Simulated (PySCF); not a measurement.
Optical rotation: `InChI=1S/C6H12O2/c1-3-8-6(2)4-5(6)7/h5,7H,3-4H2,1-2H3/t5-,6-/m0/s1`

Molfile (atoms numbered from 1):
```
C6H12O2
     RDKit          3D

 20 20  0  0  0  0  0  0  0  0999 V2000
   -2.7883    0.6450   -0.7385 C   0  0  0  0  0  0  0  0  0  0  0  0
   -1.6196    0.3732    0.1957 C   0  0  0  0  0  0  0  0  0  0  0  0
   -0.6596   -0.3930   -0.5141 O   0  0  0  0  0  0  0  0  0  0  0  0
    0.5983   -0.4800    0.0866 C   0  0  1  0  0  0  0  0  0  0  0  0
    0.6736   -1.3075    1.3510 C   0  0  0  0  0  0  0  0  0  0  0  0
    1.7429   -0.5262   -0.8883 C   0  0  0  0  0  0  0  0  0  0  0  0
    1.5099    0.7137   -0.0616 C   0  0  2  0  0  0  0  0  0  0  0  0
    2.3747    1.0311    0.9810 O   0  0  0  0  0  0  0  0  0  0  0  0
   -2.4496    1.2036   -1.6069 H   0  0  0  0  0  0  0  0  0  0  0  0
   -3.5532    1.2163   -0.2200 H   0  0  0  0  0  0  0  0  0  0  0  0
   -3.2114   -0.2962   -1.0785 H   0  0  0  0  0  0  0  0  0  0  0  0
   -1.1686    1.3161    0.5355 H   0  0  0  0  0  0  0  0  0  0  0  0
   -1.9678   -0.1804    1.0796 H   0  0  0  0  0  0  0  0  0  0  0  0
    0.0428   -0.8758    2.1251 H   0  0  0  0  0  0  0  0  0  0  0  0
    1.6950   -1.3242    1.7164 H   0  0  0  0  0  0  0  0  0  0  0  0
    0.3399   -2.3230    1.1474 H   0  0  0  0  0  0  0  0  0  0  0  0
    1.5039   -0.4831   -1.9386 H   0  0  0  0  0  0  0  0  0  0  0  0
    2.5854   -1.1519   -0.6373 H   0  0  0  0  0  0  0  0  0  0  0  0
    1.1119    1.5794   -0.5886 H   0  0  0  0  0  0  0  0  0  0  0  0
    3.2346    1.2735    0.6174 H   0  0  0  0  0  0  0  0  0  0  0  0
  1  2  1  0
  2  3  1  0
  4  3  1  6
  4  5  1  0
  4  6  1  0
  6  7  1  0
  7  8  1  0
  7  4  1  0
  1  9  1  0
  1 10  1  0
  1 11  1  0
  2 12  1  0
  2 13  1  0
  5 14  1  0
  5 15  1  0
  5 16  1  0
  6 17  1  0
  6 18  1  0
  7 19  1  6
  8 20  1  0
M  END
```

Method: PySCF, TDDFT LC-wPBE/def2-SVPD circular dichroism and optical rotation, one conformer, gas phase. Geometry: GFN2-xTB.

The molecule is flexible and this is one conformer; a measurement averages over conformers.

Stereocentres: C4 S, C7 S.

(1) What is the specific rotation at 633, 589.3, 546, 436, 405, 365, 355 nm?

(2) And for the mirror image at 589.3 nm?

(3) What is the molar rotation [Φ] = [α]·M/100 of the geometry above at 589.3 nm?

Answers

(1) [α] in deg dm⁻¹ (g/mL)⁻¹:
```
λ (nm)  origin-invariant length gauge  modified velocity gauge  length gauge (centre of mass)  isotropic polarisability (au)
   633                          -34.4                    -40.1                          -34.4                           79.3
 589.3                          -41.1                    -47.7                          -41.1                           79.5
   546                          -50.0                    -57.8                          -49.9                           79.7
   436                          -92.9                   -106.2                          -92.7                           80.8
   405                         -115.9                   -131.9                         -115.7                           81.3
   365                         -161.6                   -182.6                         -161.4                           82.1
   355                         -177.5                   -200.1                         -177.3                           82.4
```

(2) +41.1 deg dm⁻¹ (g/mL)⁻¹ (origin-invariant length gauge): the same size and the opposite sign.

(3) With M = 116.16 g/mol, -47.8 deg cm² dmol⁻¹ (origin-invariant length gauge).

The first excitation lies at 7.49 eV (166 nm) with R = -22.9 × 10⁻⁴⁰ esu² cm² (velocity form).

Cost: the PySCF run behind this (20 atoms in its input) took 2.2 min of wall time on one thread of Intel Xeon Platinum 8259CL, with a peak memory of 1 GiB. The host was shared, so the time is rough.
